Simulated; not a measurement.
Program: an electronic-structure code.

The input (input.yaml):

```yaml
crystal:
  periodic: [false, false, false]
  atoms:
    - { symbol: W, position_ang: [-0.508567, -0.510559, -0.140697] }
    - { symbol: Cl, position_ang: [-0.786784, -0.817319, 2.114073] }
    - { symbol: F, position_ang: [1.347165, -0.497908, 0.046674] }
    - { symbol: F, position_ang: [-0.54782, 1.343054, 0.063701] }
    - { symbol: F, position_ang: [-2.352241, -0.516179, -0.416814] }
    - { symbol: F, position_ang: [-0.463407, -2.351088, -0.433635] }
    - { symbol: F, position_ang: [-0.277786, -0.256093, -1.979984] }
    - { symbol: Si, position_ang: [2.584108, 2.665345, 1.560333] }
    - { symbol: H, position_ang: [4.017108, 2.380491, 1.91111] }
    - { symbol: H, position_ang: [2.383639, 2.471771, 0.084613] }
    - { symbol: H, position_ang: [2.241985, 4.081133, 1.929332] }
    - { symbol: H, position_ang: [1.693599, 1.727649, 2.326092] }
basis:
  gaussian: { orbitals: def2-SVP }
hamiltonian:
  xc: pbe
neb:
  order_check: false
  images: 7
  f_tol: 0.05
  max_iterations: 8
  final_atoms:
    - { symbol: W, position_ang: [0.22233935, 0.25734065, -0.4375861] }
    - { symbol: Cl, position_ang: [0.67259381, -7.676e-05, 3.71869023] }
    - { symbol: F, position_ang: [1.95498547, -0.4638736, -0.60374074] }
    - { symbol: F, position_ang: [-0.49053644, 1.89978873, -1.00522702] }
    - { symbol: F, position_ang: [-0.92128653, 0.63803045, 1.02137951] }
    - { symbol: F, position_ang: [-0.20379211, -1.47836263, 0.11938197] }
    - { symbol: F, position_ang: [0.19002958, -0.03124475, -2.28723502] }
    - { symbol: Si, position_ang: [1.8491758, 1.92208444, 0.76821533] }
    - { symbol: H, position_ang: [2.8409719, 1.17060814, 1.59841175] }
    - { symbol: H, position_ang: [2.52626198, 2.56428012, -0.41293973] }
    - { symbol: H, position_ang: [1.0802797, 2.94157516, 1.55526964] }
    - { symbol: H, position_ang: [-0.39002351, 0.30014705, 3.03017819] }
  initial_path: idpp
  relax_end_points: true
```

Launched with:

```bash
$ dft run input.yaml --threads 4 --pin off --max-ram 5120MiB --backend cpu --events-out ev --progress --plain --runs-dir out
```

Question: What does the program answer?

Answer: The program refused the input.

```
Error: invalid value for `basis.gaussian`: such a run doesn't read neb.relax_end_points; remove what it names
```

Run time: the PBE/def2-SVP path search behind this (12 atoms in its input) lasted 0.02 s of wall time on 4 threads of Arm Neoverse V1. The host was shared, and the program was a development build.
